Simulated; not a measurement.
Es2+, 97 electrons, occupied as [Rn] 5f11 (the NIST ground configuration).

Calculated with a radial shooting solver on a logarithmic mesh with Libxc functionals: scalar-relativistic Kohn-Sham, PBEsol, spin-polarised, spherical densities, finite nucleus; open shells are filled with parallel spins first (spin-orbit coupling, left out, can overturn this in heavy ions); Fermi nuclear charge, rms radius 5.85 fm (estimated from 0.836 A^(1/3) + 0.57 fm).

Energy parts (Ry):
part                        energy
total                  -67572.0341
kinetic                 82101.9588
electron-nucleus      -173408.3822
Hartree                 24798.4303
exchange-correlation    -1064.0410

Orbitals (lengths in bohr, moments of r in powers of bohr; <r^-3> diverges for s and p1/2):
orbital  occ.  eigenvalue (Ry)  <r^-3>      <r>
1s up       1        -10213.24       -  0.01220
1s down     1        -10213.24       -  0.01220
2s up       1        -1966.406       -  0.05116
2s down     1        -1966.405       -  0.05116
2p up       3        -1588.628   65300  0.04873
2p down     3        -1588.627   65300  0.04873
3s up       1        -508.6537       -   0.1323
3s down     1        -508.6244       -   0.1323
3p up       3        -405.5262   16310   0.1382
3p down     3        -405.4952   16310   0.1382
3d up       5        -325.8136    1685   0.1262
3d down     5        -325.7887    1685   0.1262
4s up       1        -135.6502       -   0.2842
4s down     1        -135.6305       -   0.2842
4p up       3        -102.0567    4458   0.3094
4p down     3        -102.0396    4457   0.3094
4d up       5        -71.70694   425.9   0.3198
4d down     5        -71.68789   425.9   0.3198
4f up       7        -40.81148   97.99   0.3101
4f down     7        -40.78255   97.99   0.3100
5s up       1        -31.84753       -   0.5781
5s down     1        -31.75850       -   0.5776
5p up       3        -21.10769    1141   0.6553
5p down     3        -20.99558    1145   0.6545
5d up       5        -10.78215   91.18   0.7584
5d down     5        -10.65279   91.52   0.7577
5f up       7         -1.45623   10.59    1.135
5f down     4         -1.33375   10.43    1.153
6s up       1         -5.38782       -    1.275
6s down     1         -5.27432       -    1.280
6p up       3         -2.91243   170.5    1.613
6p down     3         -2.83237   166.0    1.626

The highest occupied level is 5f down at -18.147 eV. The density falls to 0.001 e/bohr^3 at r = 3.53 bohr. The electron density at the nucleus is 1.254e+07 e/bohr^3 (large components only). The spin density at the nucleus is -9.64 e/bohr^3 (1s 0.01, 2s -2.20, 3s -12.95, 4s 11.20, 5s -43.60, 6s 37.90). Summed over all electrons, <r^2> = 53.24 bohr^2, which gives a Langevin (diamagnetic) susceptibility term of -42.2 x 10^-6 cm^3/mol. For comparison, the ionisation energy in NIST's Atomic Spectra Database is 22.7 eV (semi-empirical). In exact Kohn-Sham theory the highest level is minus the ionisation energy, but local and semilocal functionals leave it too shallow, through self-interaction and a potential that decays too fast; potentials with the right tail come closer. Spin moment in Bohr magnetons: 3.

Time and hardware: the calculation behind this took 0.32 s of wall time on one thread (processor not recorded).
